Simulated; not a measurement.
Born–Oppenheimer molecular dynamics of H6OSSi3 (11 atoms, charge 0, multiplicity 1). It starts from a relaxed structure.

Method: RKS BLYP-D4/6-31G.

```
ensemble        : NVT, Nosé–Hoover chain
time step       : 1 fs
steps asked     : 150
set temperature : 500 K
thermostat      : time constant 50 fs, chain length 3
seed            : 109218
```

Frames 2 fs apart, positions in Å, forces in eV/Å.

Velocities at 120.0 fs (Å/ps):

```
O -1.69 8.31 -0.96
Si -0.56 -2.12 0.57
Si 0.03 0.59 0.52
Si 3.07 -1.00 -3.03
S -1.99 -1.52 1.54
H 19.51 14.05 -15.44
H -7.39 -24.35 1.34
H -0.97 -24.89 14.90
H 23.12 -27.32 -8.44
H -13.48 31.72 -2.69
H -1.70 17.81 30.67
```

```xyz
11
Properties=species:S:1:pos:R:3:forces:R:3 time_fs=120.0 energy_less_start_eV=0.588 T=371
O -1.616 2.283 0.780 1.00 0.05 0.08
Si -0.360 1.194 0.235 0.08 1.58 0.51
Si 0.265 -0.840 1.036 -0.15 -1.45 0.48
Si 1.145 -1.080 -1.226 -0.31 0.60 -0.16
S -0.288 0.722 -1.955 0.31 -0.60 -0.24
H -2.565 2.142 0.661 -0.72 -0.28 -0.17
H 0.933 1.883 0.606 -0.19 0.60 -0.09
H 0.924 -1.036 2.419 0.01 0.11 -0.59
H -0.879 -1.806 0.926 -0.16 -0.28 0.14
H 0.542 -2.252 -1.994 0.55 0.05 0.12
H 2.594 -0.629 -1.473 -0.41 -0.39 -0.08
11
Properties=species:S:1:pos:R:3:forces:R:3 time_fs=122.0 energy_less_start_eV=0.697 T=283
O -1.618 2.299 0.778 1.95 -0.02 0.15
Si -0.361 1.191 0.237 -0.47 1.51 0.45
Si 0.265 -0.840 1.038 -0.14 -1.82 0.65
Si 1.151 -1.082 -1.232 -0.34 1.16 0.37
S -0.291 0.719 -1.952 0.31 -0.55 -0.24
H -2.548 2.163 0.626 -1.51 -0.37 -0.30
H 0.917 1.847 0.608 0.21 0.85 0.02
H 0.921 -1.083 2.436 -0.06 0.24 -0.80
H -0.836 -1.865 0.912 -0.14 -0.12 0.14
H 0.525 -2.190 -1.998 0.40 -0.48 -0.21
H 2.583 -0.601 -1.413 -0.19 -0.39 -0.24
11
Properties=species:S:1:pos:R:3:forces:R:3 time_fs=124.0 energy_less_start_eV=0.736 T=251
O -1.615 2.316 0.777 -0.03 -0.32 -0.18
Si -0.363 1.190 0.239 -0.66 1.43 0.38
Si 0.265 -0.843 1.040 -0.30 -2.13 0.46
Si 1.157 -1.082 -1.238 -0.52 1.48 0.80
S -0.295 0.715 -1.949 0.31 -0.50 -0.22
H -2.580 2.172 0.580 0.49 -0.10 0.05
H 0.908 1.843 0.610 0.34 0.89 0.07
H 0.917 -1.121 2.423 0.01 0.30 -0.67
H -0.798 -1.929 0.903 -0.06 0.14 0.15
H 0.523 -2.146 -2.011 0.26 -0.87 -0.46
H 2.566 -0.587 -1.363 0.17 -0.30 -0.38
11
Properties=species:S:1:pos:R:3:forces:R:3 time_fs=126.0 energy_less_start_eV=0.756 T=239
O -1.613 2.332 0.775 -1.10 -0.52 -0.46
Si -0.366 1.191 0.241 -0.40 1.53 0.42
Si 0.265 -0.848 1.043 -0.53 -2.25 -0.03
Si 1.161 -1.079 -1.242 -0.88 1.34 0.88
S -0.298 0.710 -1.947 0.31 -0.47 -0.20
H -2.598 2.177 0.536 1.50 0.08 0.33
H 0.911 1.872 0.615 0.09 0.65 0.01
H 0.914 -1.149 2.386 0.23 0.28 -0.24
H -0.761 -1.989 0.900 -0.01 0.36 0.15
H 0.531 -2.134 -2.040 0.32 -0.82 -0.40
H 2.555 -0.585 -1.327 0.48 -0.18 -0.46
11
Properties=species:S:1:pos:R:3:forces:R:3 time_fs=128.0 energy_less_start_eV=0.686 T=299
O -1.612 2.347 0.772 -0.25 -0.55 -0.35
Si -0.369 1.194 0.245 0.08 1.78 0.55
Si 0.263 -0.856 1.046 -0.73 -2.12 -0.66
Si 1.165 -1.076 -1.246 -1.14 0.89 0.61
S -0.301 0.705 -1.945 0.31 -0.44 -0.18
H -2.563 2.184 0.503 0.53 0.03 0.19
H 0.916 1.926 0.620 -0.30 0.26 -0.09
H 0.919 -1.165 2.339 0.52 0.21 0.34
H -0.726 -2.035 0.903 -0.06 0.47 0.14
H 0.553 -2.152 -2.084 0.52 -0.39 -0.07
H 2.561 -0.590 -1.307 0.51 -0.13 -0.47
11
Properties=species:S:1:pos:R:3:forces:R:3 time_fs=130.0 energy_less_start_eV=0.657 T=332
O -1.612 2.361 0.768 1.54 -0.41 0.11
Si -0.372 1.199 0.249 0.51 1.96 0.66
Si 0.261 -0.868 1.048 -0.71 -1.81 -1.04
Si 1.167 -1.071 -1.249 -1.02 0.47 0.25
S -0.303 0.699 -1.943 0.31 -0.42 -0.17
H -2.510 2.192 0.477 -1.44 -0.18 -0.31
H 0.911 1.990 0.622 -0.55 -0.10 -0.16
H 0.945 -1.174 2.304 0.68 0.15 0.67
H -0.692 -2.063 0.910 -0.21 0.42 0.12
H 0.594 -2.186 -2.131 0.66 0.07 0.29
H 2.586 -0.600 -1.306 0.23 -0.16 -0.43
11
Properties=species:S:1:pos:R:3:forces:R:3 time_fs=132.0 energy_less_start_eV=0.567 T=414
O -1.609 2.374 0.765 0.85 -0.50 -0.05
Si -0.374 1.208 0.254 0.73 1.89 0.64
Si 0.257 -0.882 1.048 -0.30 -1.44 -0.85
Si 1.168 -1.065 -1.251 -0.62 0.22 -0.02
S -0.305 0.692 -1.941 0.30 -0.40 -0.15
H -2.505 2.195 0.440 -0.99 -0.04 -0.13
H 0.886 2.051 0.618 -0.54 -0.32 -0.16
H 0.995 -1.177 2.293 0.53 0.20 0.45
H -0.667 -2.076 0.923 -0.41 0.23 0.12
H 0.660 -2.217 -2.168 0.61 0.36 0.51
H 2.620 -0.617 -1.321 -0.16 -0.19 -0.34
11
Properties=species:S:1:pos:R:3:forces:R:3 time_fs=134.0 energy_less_start_eV=0.479 T=497
O -1.604 2.385 0.761 -1.19 -0.73 -0.68
Si -0.376 1.218 0.260 0.71 1.54 0.50
Si 0.254 -0.898 1.048 0.33 -1.04 -0.37
Si 1.168 -1.058 -1.253 -0.17 0.11 -0.13
S -0.307 0.685 -1.939 0.29 -0.37 -0.13
H -2.535 2.196 0.399 0.80 0.30 0.55
H 0.840 2.101 0.608 -0.27 -0.34 -0.09
H 1.066 -1.172 2.298 0.12 0.27 -0.10
H -0.657 -2.081 0.940 -0.57 0.00 0.13
H 0.751 -2.236 -2.186 0.41 0.41 0.53
H 2.648 -0.641 -1.349 -0.46 -0.15 -0.21
11
Properties=species:S:1:pos:R:3:forces:R:3 time_fs=136.0 energy_less_start_eV=0.433 T=546
O -1.602 2.396 0.755 -1.74 -0.71 -0.82
Si -0.377 1.231 0.266 0.49 1.03 0.31
Si 0.250 -0.915 1.047 0.82 -0.69 -0.01
Si 1.167 -1.052 -1.256 0.13 0.13 -0.06
S -0.308 0.678 -1.938 0.27 -0.34 -0.10
H -2.539 2.209 0.377 1.11 0.37 0.72
H 0.784 2.139 0.594 0.20 -0.18 0.03
H 1.142 -1.156 2.300 -0.29 0.28 -0.54
H -0.668 -2.085 0.963 -0.59 -0.10 0.16
H 0.858 -2.239 -2.183 0.11 0.24 0.38
H 2.660 -0.670 -1.385 -0.53 -0.02 -0.06
11
Properties=species:S:1:pos:R:3:forces:R:3 time_fs=138.0 energy_less_start_eV=0.397 T=584
O -1.603 2.404 0.748 -0.51 -0.45 -0.30
Si -0.377 1.246 0.273 0.22 0.49 0.16
Si 0.248 -0.934 1.046 0.95 -0.47 0.05
Si 1.167 -1.045 -1.258 0.20 0.22 0.14
S -0.309 0.670 -1.936 0.25 -0.30 -0.09
H -2.504 2.235 0.381 -0.31 0.14 0.20
H 0.735 2.170 0.581 0.70 0.05 0.14
H 1.208 -1.130 2.282 -0.53 0.20 -0.69
H -0.702 -2.092 0.991 -0.41 0.01 0.19
H 0.969 -2.233 -2.167 -0.22 -0.09 0.10
H 2.652 -0.701 -1.425 -0.34 0.20 0.08
11
Properties=species:S:1:pos:R:3:forces:R:3 time_fs=140.0 energy_less_start_eV=0.446 T=554
O -1.605 2.411 0.740 0.90 -0.17 0.30
Si -0.376 1.261 0.281 0.17 0.13 0.05
Si 0.247 -0.954 1.045 0.74 -0.31 -0.15
Si 1.167 -1.038 -1.261 0.03 0.23 0.34
S -0.310 0.661 -1.935 0.22 -0.25 -0.08
H -2.481 2.266 0.393 -1.82 -0.11 -0.37
H 0.712 2.203 0.574 0.88 0.11 0.18
H 1.254 -1.096 2.238 -0.55 0.08 -0.54
H -0.751 -2.099 1.027 -0.11 0.24 0.20
H 1.074 -2.231 -2.146 -0.49 -0.39 -0.13
H 2.631 -0.723 -1.461 0.02 0.45 0.20
11
Properties=species:S:1:pos:R:3:forces:R:3 time_fs=142.0 energy_less_start_eV=0.438 T=566
O -1.607 2.418 0.732 -0.56 -0.16 -0.11
Si -0.375 1.277 0.288 0.45 -0.03 -0.01
Si 0.247 -0.974 1.043 0.30 -0.12 -0.55
Si 1.167 -1.031 -1.263 -0.20 0.00 0.36
S -0.310 0.653 -1.934 0.19 -0.18 -0.09
H -2.520 2.294 0.393 -0.36 0.00 0.11
H 0.721 2.240 0.573 0.63 -0.09 0.12
H 1.281 -1.059 2.173 -0.33 -0.06 -0.13
H -0.805 -2.096 1.071 0.19 0.41 0.19
H 1.160 -2.243 -2.130 -0.67 -0.42 -0.16
H 2.611 -0.729 -1.490 0.36 0.65 0.28
```

Of the whole run (150 fs, mean temperature of the second half 444 K): The conserved energy stayed within 0.58 meV per atom of its start (net change 0.45 meV per atom), so the integration is sound. The mean temperature of the second half is 11 % below the set value. A run of 0.15 ps of so small a system gives no equilibrium averages. Limits of this set-up: no polarisation functions.

Run time: 6.9 min on 1 thread of Arm Neoverse V2 (shared host), peak memory 0.11 GiB.
